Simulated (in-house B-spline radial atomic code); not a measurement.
Results of a calculation; reference values are marked as such.
C6 from the polarisability at imaginary frequency: Po⁴⁺

PBE linear response of the closed shell [Xe] 4f14 5d10 6s2, from an all-electron radial atomic-structure program (B-spline basis); scalar-relativistic (spin-free one-electron X2C), finite nucleus, no spin-orbit coupling; shells from n = 4 respond.

The dispersion coefficient of two like species is C6 = (3/π) ∫ α(iu)² du from 0 to ∞.

```
u (hartree)  α(iu) (bohr³)
          0          7.317
      0.335          6.165
      0.783          4.101
       1.34          2.738
       2.24           1.69
       3.35          1.062
       5.03         0.6162
       7.83         0.3226
       11.2         0.1883
       16.8         0.1019
         28        0.04612
       55.9        0.01465
```

Task: Fit one oscillator, α(iu) = α(0)/(1 + u²/ω²), through u = 2.24 and estimate C6.

Result: From α(0)/α(iu) − 1 = 7.317/1.69 − 1 = 3.3296, ω = u/√3.3296 = 1.2276 hartree (33.4 eV). London's formula gives C6 = (3/4) α(0)² ω = 0.75 × 7.317² × 1.2276 = 49.29 hartree·bohr⁶, and the oscillator holds f = α(0) ω² = 11.03 electrons, of a sum of oscillator strengths of 59.3.

Task: How does that compare with the full integral?

Result: The program's quadrature over all excitations gives C6 = 40.31, so the single oscillator is off by +22.3 %. At the last point the fit gives α = 0.00353 against 0.0146: higher excitations, and deeper shells where there are any, keep the true curve higher at large u.

Cost: the calculation behind this needed 2.5 s of wall time on one thread of Intel Xeon Platinum 8488C (Sapphire Rapids). The host was shared, so the time is rough.
